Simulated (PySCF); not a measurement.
Job file and geometry (Å, from GFN2-xTB) of an NMR shielding run on SMILES [SiH3]O[SiH2][GeH3], GeH8OSi2, PySCF, GIAO PBE0/pcSseg-1 NMR shielding, non-relativistic, gas phase; density fitting, a coarse starting grid and PySCF grid level 2 are the driver's defaults:

```
$ OMP_NUM_THREADS=1 python probes_run.py task.json out

{"job": {"kind": "nmr", "xc": "PBE0", "basis": "pcSseg-1"}, "charge": 0, "multiplicity": 1}
Si    -2.390604     0.454162     0.248010
O     -0.970759    -0.301395     0.060923
Si     0.435327    -1.065943     0.274999
Ge     2.187525     0.394101    -0.205016
H     -3.306494    -0.502467     0.865888
H     -2.154647     1.612385     1.108520
H     -2.792685     0.826496    -1.105263
H      0.395241    -2.207052    -0.641231
H      0.484792    -1.533485     1.662706
H      2.423234     1.527727     0.753912
H      2.167411     1.089558    -1.536465
H      3.522856    -0.294773    -0.218850
```

Q: Write the output of this run.

A: 
```
coarse grid: 45200 points
cycle   1  E = -2735.0993862626  dE = -4.626e-01  |g| = 1.110e+00  |ddm| = 3.213e+00
cycle   2  E = -2734.8724260278  dE =  2.270e-01  |g| = 1.513e+00  |ddm| = 1.767e+00
cycle   3  E = -2735.2202977159  dE = -3.479e-01  |g| = 2.483e-01  |ddm| = 1.400e+00
cycle   4  E = -2735.2304669623  dE = -1.017e-02  |g| = 6.442e-02  |ddm| = 2.019e-01
cycle   5  E = -2735.2308121330  dE = -3.452e-04  |g| = 1.059e-02  |ddm| = 4.378e-02
cycle   6  E = -2735.2308285127  dE = -1.638e-05  |g| = 1.569e-03  |ddm| = 1.192e-02
cycle   7  E = -2735.2308290737  dE = -5.610e-07  |g| = 3.098e-04  |ddm| = 2.217e-03
final grid: 91080 points
cycle   8  E = -2735.2308639102  dE = -2.251e-08  |g| = 3.444e-04  |ddm| = 1.066e-03
cycle   9  E = -2735.2308639042  dE =  5.971e-09  |g| = 4.268e-04  |ddm| = 7.357e-04
cycle  10  E = -2735.2308639360  dE = -3.175e-08  |g| = 5.867e-05  |ddm| = 3.671e-04
cycle  11  E = -2735.2308639367  dE = -7.026e-10  |g| = 9.412e-06  |ddm| = 4.975e-05
converged SCF energy = -2735.2308639367

GIAO shielding tensors (ppm)
atom      isotropic    diamagn.    paramagn.     s11        s22        s33       span
  0 Si     390.896     879.713    -488.817    354.148    358.503    460.037    105.889
  1 O      348.172     397.647     -49.476    253.990    393.925    396.600    142.610
  2 Si     376.844     878.892    -502.048    305.395    362.960    462.177    156.782
  3 Ge    1722.627    2758.646   -1036.020   1692.433   1721.791   1753.656     61.223
  4 H       26.611      28.453      -1.842     23.130     24.935     31.767      8.637
  5 H       26.623      29.651      -3.028     22.980     25.486     31.402      8.421
  6 H       26.623      29.245      -2.622     23.027     25.110     31.732      8.705
  7 H       26.009      28.330      -2.321     21.774     25.428     30.825      9.050
  8 H       25.979      28.472      -2.493     21.926     25.411     30.599      8.673
  9 H       28.488      30.141      -1.653     22.279     22.976     40.209     17.931
 10 H       28.507      30.229      -1.722     22.323     22.943     40.255     17.931
 11 H       28.867      29.322      -0.455     22.661     22.761     41.180     18.518
```

Relativistic effects, spin–orbit coupling among them, are left out; they matter for Ge and for the light atoms bonded to it.

Size and cost of the density-fitted run: 146 basis functions, 14 s wall time on 1 thread of an Arm Neoverse V1, shared host; peak memory 0.66 GiB.
